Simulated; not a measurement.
Values are calculated unless marked as measured or tabulated.
Q: Cf I, 98 electrons, occupied as [Rn] 5f10 7s1 7f1 (not the ground configuration). Code: a radial shooting solver on a logarithmic mesh with Libxc functionals. Model: scalar-relativistic Kohn-Sham, PBE, spin-polarised, spherical densities, point nucleus; open shells are filled with parallel spins first (spin-orbit coupling, left out, can overturn this in heavy ions). Some entries of the table are withheld. Estimate them.

orbital  occ.  eigenvalue (hartree)  r(max) (bohr)  <1/r> (bohr^-1)
1s up       1             -4992.080       0.007183            139.0
1s down     1             -4992.079       0.007183            139.0
2s up       1             -956.8132        0.04361            32.76
2s down     1             -956.8124        0.04361            32.76
2p up       3             -774.3473        0.03807            26.21
2p down     3             -774.3466        0.03807            26.21
3s up       1             -246.5001         0.1240            11.98
3s down     1             -246.4815         0.1240            11.98
3p up       3             -196.6526         0.1286            10.16
3p down     3             -196.6329         0.1286            10.16
3d up       5             -157.9215         0.1055            9.354
3d down     5             -157.9059         0.1055            9.355
4s up       1             -65.18948         0.2754            5.244
4s down     1             -65.17749         0.2754            5.243
4p up       3             -48.97040         0.2978            4.520
4p down     3             -48.96053         0.2978            4.520
4d up       5             -34.22477         0.3003            4.080
4d down     5             -34.21371         0.3003            4.080
4f up       7             -19.12559         0.2577            3.741
4f down     7             -19.10781         0.2577            3.741
5s up       1             -15.00613         0.5631            2.410
5s down     1             -14.94964         0.5627            2.415
5p up       3              -9.85903         0.6300            2.052
5p down     3              -9.78604         0.6292            2.056
5d up       5              -4.87688         0.7043            1.719
5d down     5              -4.79067         0.7030            1.723
6s up       1              -2.29981            (1)            1.022
6s down     1              -2.22031            (2)            1.015
6p up       3              -1.10961          1.442           0.7834
6p down     3              -1.04909          1.450           0.7755
5f up       7              -0.38068         0.8715              (3)
7s up       1              -0.31240          3.088           0.3507
5f down     3              -0.29618         0.8707              (4)
7f up       1              -0.01485          31.15          0.04756

A: 
(1) 6s up r(max) (bohr): 1.184
(2) 6s down r(max) (bohr): 1.187
(3) 5f up <1/r> (bohr^-1): 1.141
(4) 5f down <1/r> (bohr^-1): 1.127

Cost: the calculation behind this took 0.71 s on one thread (processor not recorded).
